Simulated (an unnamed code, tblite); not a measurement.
Removing an electron: Si(amdMe)2 (C₈H₁₈N₄Si). Total charge 0; singlet. Geometry: PBE-D4/def2-SVP. The unnamed code, gas phase; energy differences of separate SCF runs; the oxidised species was run as a doublet alone.

```xyz
31

Si    0.6800   -0.3027   -0.9462
N     0.3335    1.7809   -0.9708
C     0.9681    3.0078   -1.3714
C    -0.9590    1.5165   -1.1259
C    -2.0300    2.4697   -1.5738
N    -1.1524    0.1974   -0.9310
C    -2.4113   -0.4933   -0.9497
H     0.7410    3.3181   -2.4191
H     2.0684    2.8860   -1.3053
H     0.6964    3.8635   -0.7090
H    -2.2346    2.3443   -2.6597
H    -1.7358    3.5216   -1.4010
H    -2.9812    2.2765   -1.0394
H    -2.2247   -1.5717   -0.7877
H    -2.9608   -0.3841   -1.9142
H    -3.0952   -0.1550   -0.1368
N     0.2352   -2.0338    0.1795
C     0.0088   -3.4436    0.0084
C     0.9163   -1.4972    1.1857
C     1.4314   -2.2032    2.4073
N     1.1880   -0.2128    0.8818
C     1.8600    0.7398    1.7203
H     0.9276   -4.0692    0.1084
H    -0.3930   -3.6260   -1.0090
H    -0.7419   -3.8447    0.7299
H     2.5017   -2.4762    2.2779
H     0.8647   -3.1312    2.6092
H     1.3680   -1.5494    3.2995
H     1.9478    1.6950    1.1688
H     2.8874    0.4216    2.0157
H     1.2958    0.9552    2.6575
```

The xTB rows come from tblite. Single mean-field runs in def2-TZVP are fitted with def2-universal-jkfit.

| level | −HOMO (eV) | vertical IE (eV) | −LUMO (eV) | HOMO–LUMO gap (eV) |
| --- | --- | --- | --- | --- |
| GFN1-xTB | 8.86 | 11.41 | 6.12 | 2.74 |
| GFN2-xTB | 8.10 | 10.69 | 5.42 | 2.68 |
| PBE-D4/def2-TZVP | 3.76 | 6.21 | 0.69 | 3.06 |
| BLYP-D4/def2-TZVP | 3.63 | 6.19 | 0.57 | 3.07 |
| PBE0-D4/def2-TZVP | 4.63 | 6.24 | -0.21 | 4.84 |

Relaxing the oxidised species (PBE-D4/def2-SVP) changes its energy by -0.96 eV at PBE-D4/def2-TZVP, so the adiabatic ionisation energy to this nearest minimum is 5.26 eV. At PBE0-D4/def2-TZVP it is 5.09 eV.   Raw xTB energy differences between charge states are shifted by several eV; the methods need an empirical correction for them.

Wall time of the runs with 31 atoms in the input: PBE-D4/def2-TZVP single point in the unnamed code (3 runs), 5 to 11 s each on one NVIDIA H100 GPU, with 2 threads; BLYP-D4/def2-TZVP single point in the unnamed code (2 runs), 6 to 15 s each on one NVIDIA H100 GPU, with 2 threads; PBE0-D4/def2-TZVP single point in the unnamed code (2 runs), 6.5 to 17 s each on one NVIDIA H100 GPU, with 2 threads. They ran on 2 threads of AMD EPYC 7R13, plus one NVIDIA H100 GPU. Each time covers all that its run computed. The hosts and some GPUs were shared, and the unnamed code was a development build.
